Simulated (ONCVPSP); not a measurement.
Building the ONCV potential for Hf (LDA (Perdew-Zunger), fully relativistic).

The input file (ONCVPSP 4.0.1):

```
# ATOM AND REFERENCE CONFIGURATION
# atsym  z   nc   nv     iexc    psfile
  Hf 72.00   10    3        3      upf
#
#   n    l    f
    1    0    2.00
    2    0    2.00
    2    1    6.00
    3    0    2.00
    3    1    6.00
    3    2   10.00
    4    0    2.00
    4    1    6.00
    4    2   10.00
    4    3   14.00
    5    0    2.00
    5    1    6.00
    5    2    2.00
#
# PSEUDOPOTENTIAL AND OPTIMIZATION
# lmax
    2
#
#   l,   rc,      ep,       ncon, nbas, qcut
    0    1.30    0.00    3    6    4.40
    1    1.85    0.00    4    8    6.90
    2    2.50    0.00    4    8    6.90
#
# LOCAL POTENTIAL
# lloc, lpopt,  rc(5),   dvloc0
    4    5    1.20    2.00
#
# VANDERBILT-KLEINMAN-BYLANDER PROJECTORs
# l, nproj, debl
    0    2    2.70
    1    1    2.80
    2    2    0.40
#
# MODEL CORE CHARGE
# icmod, fcfact, rcfact
    1    0.70    0.00
#
# LOG DERIVATIVE ANALYSIS
# epsh1, epsh2, depsh
   -5.00    5.00    0.04
#
# OUTPUT GRID
# rlmax, drl
    6.00    0.01
#
# TEST CONFIGURATIONS
# ncnf
    4
# nvcnf
#   n    l    f
    4
    5    0    2.00
    5    1    6.00
    5    2    2.00
    6    0    2.00
#
    4
    5    0    2.00
    5    1    6.00
    5    2    2.00
    6    0    1.00
#
    3
    5    0    2.00
    5    1    6.00
    5    2    1.00
#
    4
    5    0    2.00
    5    1    6.00
    5    2    1.00
    6    0    2.00
#
```

Command:

```bash
oncvpspr.x < Hf.dat > Hf.out
```

Output (shortened: citation, most of the input echo, consistency checks and plot data are left out):

```
ONCVPSP  (Optimized Norm-Conservinng Vanderbilt PSeudopotential)
relativistic version 4.0.1

#   n    l    f        energy (Ha)
    1    0    2.00    -2.3946057D+03
    2    0    2.00    -4.0976742D+02
    2    1    6.00    -3.4773902D+02    -3.9149407D+02
    3    0    2.00    -9.3773053D+01
    3    1    6.00    -7.6284101D+01    -8.5658208D+01
    3    2   10.00    -6.0461224D+01    -6.2507349D+01
    4    0    2.00    -1.9313521D+01
    4    1    6.00    -1.3836876D+01    -1.5990468D+01
    4    2   10.00    -7.9724738D+00    -8.3668697D+00
    4    3   14.00    -1.1547849D+00    -1.2190531D+00
    5    0    2.00    -3.0214323D+00
    5    1    6.00    -1.7879569D+00    -2.0772147D+00
    5    2    2.00    -6.1664292D-01    -6.3804708D-01

Reference configufation results
  iterations    33
  all-electron total energy (Ha)   -1.50878093D+04

Begin loop to  construct optimized pseudo wave functions
and semi-local pseudopoentials for all angular momenta

WARNING wellstate: negative energy specified for n= 6 l=  0
WARNING scattering state with energy  0.25000000
WARNING will be used for the first projector

   Wellstate for l =  0  n =  7 kap= -1
     eigenvalue =   0.2500
     asymptotic potential =   0.7500
     half-point radius =  3.9200

Calculating optimized projector #   1

 for l=   0

    Fraction of norm inside rc  0.705835
    Optimizing pswf for qcut=   4.40 a_B^-1,  ecut=   9.67 Ha
    Residual kinetic energy error=  4.64D-02 Ha

    Energy error per electron        Cutoff
         Ha          eV             Ha
         0.01000     0.27211       40.72
         0.00100     0.02721       67.55

Calculating optimized projector #   2

 for l=   0

    Fraction of norm inside rc  0.031852
    Optimizing pswf for qcut=   4.40 a_B^-1,  ecut=   9.67 Ha
    Residual kinetic energy error=  1.28D-02 Ha

    Energy error per electron        Cutoff
         Ha          eV             Ha
         0.01000     0.27211       10.50
         0.00100     0.02721       28.15
         0.00010     0.00272       57.47
         0.00001     0.00027      109.10

Calculating optimized projector #   1

 for l=   1

    Fraction of norm inside rc  0.848512
    Optimizing pswf for qcut=   6.90 a_B^-1,  ecut=  23.82 Ha
    Residual kinetic energy error=  3.93D-06 Ha

    Energy error per electron        Cutoff
         Ha          eV             Ha
         0.01000     0.27211        6.99
         0.00100     0.02721       14.35
         0.00010     0.00272       19.10
         0.00001     0.00027       22.63

Calculating optimized projector #   1

 for l=   1

    Fraction of norm inside rc  0.900694
    Optimizing pswf for qcut=   6.90 a_B^-1,  ecut=  23.82 Ha
    Residual kinetic energy error=  2.03D-06 Ha

    Energy error per electron        Cutoff
         Ha          eV             Ha
         0.01000     0.27211        8.61
         0.00100     0.02721       10.83
         0.00010     0.00272       15.28
         0.00001     0.00027       21.09

WARNING wellstate: negative energy specified for n= 6 l=  2
WARNING scattering state with energy  0.25000000
WARNING will be used for the first projector

   Wellstate for l =  2  n =  7 kap= -3
     eigenvalue =   0.2500
     asymptotic potential =   0.7500
     half-point radius =  7.4017

Calculating optimized projector #   1

 for l=   2

    Fraction of norm inside rc  0.712748
    Optimizing pswf for qcut=   6.91 a_B^-1,  ecut=  23.86 Ha
    Residual kinetic energy error=  4.72D-09 Ha

    Energy error per electron        Cutoff
         Ha          eV             Ha
         0.01000     0.27211        9.00
         0.00100     0.02721       12.43
         0.00010     0.00272       15.38
         0.00001     0.00027       17.90

Calculating optimized projector #   2

 for l=   2

    Fraction of norm inside rc  0.086377
    Optimizing pswf for qcut=   6.91 a_B^-1,  ecut=  23.86 Ha
    Residual kinetic energy error=  2.35D-09 Ha

    Energy error per electron        Cutoff
         Ha          eV             Ha
         0.01000     0.27211        7.87
         0.00100     0.02721       11.39
         0.00010     0.00272       14.55
         0.00001     0.00027       17.22

   Wellstate for l =  2  n =  7 kap=  2
     eigenvalue =  -0.2380

Calculating optimized projector #   1

 for l=   2

    Fraction of norm inside rc  0.736869
    Optimizing pswf for qcut=   6.91 a_B^-1,  ecut=  23.86 Ha
    Residual kinetic energy error=  5.92D-09 Ha

    Energy error per electron        Cutoff
         Ha          eV             Ha
         0.01000     0.27211        9.43
         0.00100     0.02721       12.84
         0.00010     0.00272       15.74
         0.00001     0.00027       18.23

Calculating optimized projector #   2

 for l=   2

    Fraction of norm inside rc  0.085180
    Optimizing pswf for qcut=   6.91 a_B^-1,  ecut=  23.86 Ha
    Residual kinetic energy error=  3.38D-09 Ha

    Energy error per electron        Cutoff
         Ha          eV             Ha
         0.01000     0.27211        8.20
         0.00100     0.02721       11.79
         0.00010     0.00272       15.00
         0.00001     0.00027       17.66

Construct Vanderbilt / Kleinmman-Bylander projectors

B matrix Hermiticity error, ll=  0  kap= -1
   1   2   -3.9334D-04

  Orthonormal projector coefficients  1.5138E+01  4.7588E+00

B matrix Hermiticity error, ll=  2  kap= -3
   1   2   -4.8852D-05

  Orthonormal projector coefficients  3.7822E+00  4.3619E-01

B matrix Hermiticity error, ll=  2  kap=  2
   1   2   -5.1092D-05

  Orthonormal projector coefficients  3.9437E+00  5.2346E-01

 Orthonormal scalar projector coefficients, l =  1
  4.3699E+00  8.1099E-03

 Orthonormal spin-orbit projector coefficients, l =  1
  4.3472E-01 -1.6304E-01

 Orthonormal scalar projector coefficients, l =  2
  3.8413E+00  4.7447E-01  2.0879E-03  2.0887E-05

 Orthonormal spin-orbit projector coefficients, l =  2
 -1.6688E-01  5.8199E-02  9.5876E-03 -3.7936E-04

Model core correction analysis
  based on d2Exc/dn_idn_j

d2excae - all-electron derivatives

   -2.114031D-02   -1.838866D-02   -8.518299D-03
   -1.838908D-02   -1.815747D-02   -1.112073D-02
   -8.518692D-03   -1.112063D-02   -1.204825D-02

d2excps - pseudofunction derivatives with no core correction

   -4.528011D-02   -3.563193D-02   -1.472670D-02
   -3.563352D-02   -3.250158D-02   -1.792629D-02
   -1.472705D-02   -1.792575D-02   -1.831098D-02

rms 2nd derivative error    1.330046E-02

Polynomial model core charge

d2excps - pseudofunction derivatives with core correction

   -2.347905D-02   -2.138221D-02   -1.084592D-02
   -2.138266D-02   -2.176389D-02   -1.429118D-02
   -1.084631D-02   -1.429099D-02   -1.613534D-02

rms 2nd derivative error    3.055808E-03

Pseudoatom total energy  -49.342639

Diagnostic tests using Vanderbilt-Kleinman-Bylander pseudopotentials
  relativistic with J = L +/- 1/2 projectors

   l  kap   rcore       rmatch      e in        delta e    norm test   slope test

   0  -1   1.3047832   1.3443993  -3.0214323   0.0002529   1.0001961   1.0003784
   0  -1   1.3047832   1.3443993   0.2500000  -0.0000467   1.0006900   1.0006900

   1  -2   1.8570313   1.9134148  -1.7879569  -0.0000044   0.9999946   1.0000070
   1   1   1.8570313   1.9134148  -2.0772147  -0.0000008   0.9999987   0.9999980

   2  -3   2.5044840   2.5805256  -0.6166429  -0.0000009   1.0000484   1.0000648
   2   2   2.5044840   2.5805256  -0.6380471   0.0000016   1.0000534   1.0000519
   2  -3   2.5044840   2.5805256   0.2500000   0.0000057   1.0001685   1.0001685
   2   2   2.5044840   2.5805256   0.2438652   0.0000076   1.0001698   1.0001698

Diagnostic tests using Vanderbilt-Kleinman-Bylander pseudopotentials
  relativistic with scalar and spin-orbit non-local projectors

   l  kap   rcore       rmatch      e in        delta e    norm test   slope test

   0  -1   1.3047832   1.3443993  -3.0214323   0.0002529   1.0001961   1.0003784
   0  -1   1.3047832   1.3443993   0.2500000  -0.0000467   1.0006900   1.0006900

   1  -2   1.8570313   1.9134148  -1.7879569  -0.0000044   0.9999946   1.0000070
   1   1   1.8570313   1.9134148  -2.0772147  -0.0000008   0.9999987   0.9999980

   2  -3   2.5044840   2.5805256  -0.6166429  -0.0004266   1.0003385   0.9988410
   2   2   2.5044840   2.5805256  -0.6380471  -0.0004416   1.0003682   0.9989646
   2  -3   2.5044840   2.5805256   0.2500000  -0.0006307   0.9999129   0.9999129
   2   2   2.5044840   2.5805256   0.2438652  -0.0005778   0.9998827   0.9998827

Ghost test for J = L + 1/2

 Testing for bound ghosts
   n   l    E NL Schr. Eq   E Basis Diag.   E Cutoff

   1   0       -3.021179       -3.020796     74.39

   2   1       -1.787961       -1.787952     64.91

   3   2       -0.616644       -0.616481     54.96

 Testing for highly-localized positive-energy ghosts
       l    <radius>/rc     E Basis Diag.   E Cutoff

       0        0.499240        6.480514     74.39  WARNING - GHOST(+)

Ghost test for J = L - 1/2

 Testing for bound ghosts
   n   l    E NL Schr. Eq   E Basis Diag.   E Cutoff

   1   0       -3.021179       -3.020796     74.39

   2   1       -2.077215       -2.077212     64.91

   3   2       -0.638045       -0.637922     54.96

 Testing for highly-localized positive-energy ghosts
       l    <radius>/rc     E Basis Diag.   E Cutoff

       0        0.499240        6.480514     74.39  WARNING - GHOST(+)

Test configuration 0

   n   l kap    f        eae           eps        diff
   1   0  -1  2.0000-2394.60567443
   2   0  -1  2.0000 -409.76742426
   2   1  -2  4.0000 -347.73901738
   2   1   1  2.0000 -391.49407036
   3   0  -1  2.0000  -93.77305261
   3   1  -2  4.0000  -76.28410136
   3   1   1  2.0000  -85.65820822
   3   2  -3  6.0000  -60.46122361
   3   2   2  4.0000  -62.50734856
   4   0  -1  2.0000  -19.31352144
   4   1  -2  4.0000  -13.83687564
   4   1   1  2.0000  -15.99046810
   4   2  -3  6.0000   -7.97247384
   4   2   2  4.0000   -8.36686972
   4   3  -4  8.0000   -1.15478485
   4   3   3  6.0000   -1.21905309
   5   0  -1  2.0000   -3.02143228   -3.02117936    2.53E-04
   5   1  -2  4.0000   -1.78795686   -1.78796121   -4.35E-06
   5   1   1  2.0000   -2.07721474   -2.07721549   -7.51E-07
   5   2  -3  1.2000   -0.61664292   -0.61664378   -8.67E-07
   5   2   2  0.8000   -0.63804708   -0.63804547    1.61E-06

    Total energies and differences
      AE_ref= -1.50878093E+04  AE_tst= -1.50878093E+04  dif=  0.00E+00
      PS_ref= -4.93426389E+01  PS_tst= -4.93426389E+01  dif= -1.42E-14
      PSP excitation error=  1.42E-14

Test configuration 1

   n   l kap    f        eae           eps        diff
   1   0  -1  2.0000-2394.04100109
   2   0  -1  2.0000 -409.20706645
   2   1  -2  4.0000 -347.17854228
   2   1   1  2.0000 -390.93327709
   3   0  -1  2.0000  -93.21353305
   3   1  -2  4.0000  -75.72458487
   3   1   1  2.0000  -85.09862944
   3   2  -3  6.0000  -59.90181704
   3   2   2  4.0000  -61.94792893
   4   0  -1  2.0000  -18.75380784
   4   1  -2  4.0000  -13.27711614
   4   1   1  2.0000  -15.43075438
   4   2  -3  6.0000   -7.41281912
   4   2   2  4.0000   -7.80721452
   4   3  -4  8.0000   -0.59558004
   4   3   3  6.0000   -0.65980397
   5   0  -1  2.0000   -2.46273297   -2.45929916    3.43E-03
   5   1  -2  4.0000   -1.23094258   -1.22950157    1.44E-03
   5   1   1  2.0000   -1.51918299   -1.51712049    2.06E-03
   5   2  -3  1.2000   -0.09923197   -0.09911392    1.18E-04
   5   2   2  0.8000   -0.11595607   -0.11579033    1.66E-04
   6   0  -1  2.0000   -0.19364714   -0.19347948    1.68E-04

    Total energies and differences
      AE_ref= -1.50878093E+04  AE_tst= -1.50886436E+04  dif= -8.34E-01
      PS_ref= -4.93426389E+01  PS_tst= -5.01765324E+01  dif= -8.34E-01
      PSP excitation error= -3.62E-04

Test configuration 2

   n   l kap    f        eae           eps        diff
   1   0  -1  2.0000-2394.30134514
   2   0  -1  2.0000 -409.46562043
   2   1  -2  4.0000 -347.43714096
   2   1   1  2.0000 -391.19200250
   3   0  -1  2.0000  -93.47192236
   3   1  -2  4.0000  -75.98297370
   3   1   1  2.0000  -85.35703403
   3   2  -3  6.0000  -60.16013265
   3   2   2  4.0000  -62.20624518
   4   0  -1  2.0000  -19.01225063
   4   1  -2  4.0000  -13.53555618
   4   1   1  2.0000  -15.68919201
   4   2  -3  6.0000   -7.67119667
   4   2   2  4.0000   -8.06559765
   4   3  -4  8.0000   -0.85382389
   4   3   3  6.0000   -0.91805936
   5   0  -1  2.0000   -2.72085184   -2.71833629    2.52E-03
   5   1  -2  4.0000   -1.48896966   -1.48780521    1.16E-03
   5   1   1  2.0000   -1.77733313   -1.77576767    1.57E-03
   5   2  -3  1.2000   -0.34105752   -0.34080586    2.52E-04
   5   2   2  0.8000   -0.35999894   -0.35971117    2.88E-04
   6   0  -1  1.0000   -0.41372646   -0.41350219    2.24E-04

    Total energies and differences
      AE_ref= -1.50878093E+04  AE_tst= -1.50883423E+04  dif= -5.33E-01
      PS_ref= -4.93426389E+01  PS_tst= -4.98754121E+01  dif= -5.33E-01
      PSP excitation error= -1.52E-04

Test configuration 3

   n   l kap    f        eae           eps        diff
   1   0  -1  2.0000-2395.05694523
   2   0  -1  2.0000 -410.22040399
   2   1  -2  4.0000 -348.19204702
   2   1   1  2.0000 -391.94709582
   3   0  -1  2.0000  -94.22219262
   3   1  -2  4.0000  -76.73322553
   3   1   1  2.0000  -86.10753618
   3   2  -3  6.0000  -60.91101692
   3   2   2  4.0000  -62.95724551
   4   0  -1  2.0000  -19.76317796
   4   1  -2  4.0000  -14.28699580
   4   1   1  2.0000  -16.44023990
   4   2  -3  6.0000   -8.42304146
   4   2   2  4.0000   -8.81732158
   4   3  -4  8.0000   -1.60426674
   4   3   3  6.0000   -1.66867258
   5   0  -1  2.0000   -3.46880095   -3.47476239   -5.96E-03
   5   1  -2  4.0000   -2.22289507   -2.22811670   -5.22E-03
   5   1   1  2.0000   -2.51823257   -2.52399731   -5.76E-03
   5   2  -3  0.6000   -0.99676776   -0.99963855   -2.87E-03
   5   2   2  0.4000   -1.02267834   -1.02563497   -2.96E-03

    Total energies and differences
      AE_ref= -1.50878093E+04  AE_tst= -1.50869974E+04  dif=  8.12E-01
      PS_ref= -4.93426389E+01  PS_tst= -4.85294734E+01  dif=  8.13E-01
      PSP excitation error= -1.24E-03

Test configuration 4

   n   l kap    f        eae           eps        diff
   1   0  -1  2.0000-2394.38435232
   2   0  -1  2.0000 -409.55282120
   2   1  -2  4.0000 -347.52427916
   2   1   1  2.0000 -391.27890182
   3   0  -1  2.0000  -93.55748118
   3   1  -2  4.0000  -76.06852728
   3   1   1  2.0000  -85.44265708
   3   2  -3  6.0000  -60.24615945
   3   2   2  4.0000  -62.29232256
   4   0  -1  2.0000  -19.09822498
   4   1  -2  4.0000  -13.62183634
   4   1   1  2.0000  -15.77524713
   4   2  -3  6.0000   -7.75788136
   4   2   2  4.0000   -8.15219378
   4   3  -4  8.0000   -0.94032851
   4   3   3  6.0000   -1.00461630
   5   0  -1  2.0000   -2.80729729   -2.80612076    1.18E-03
   5   1  -2  4.0000   -1.56854037   -1.56922593   -6.86E-04
   5   1   1  2.0000   -1.86021611   -1.86043791   -2.22E-04
   5   2  -3  0.6000   -0.39387210   -0.39463816   -7.66E-04
   5   2   2  0.4000   -0.41486975   -0.41564298   -7.73E-04
   6   0  -1  2.0000   -0.44411700   -0.44399300    1.24E-04

    Total energies and differences
      AE_ref= -1.50878093E+04  AE_tst= -1.50883962E+04  dif= -5.87E-01
      PS_ref= -4.93426389E+01  PS_tst= -4.99289280E+01  dif= -5.86E-01
      PSP excitation error= -5.37E-04
```

The run took about 5.5 s on one core of a shared server CPU.
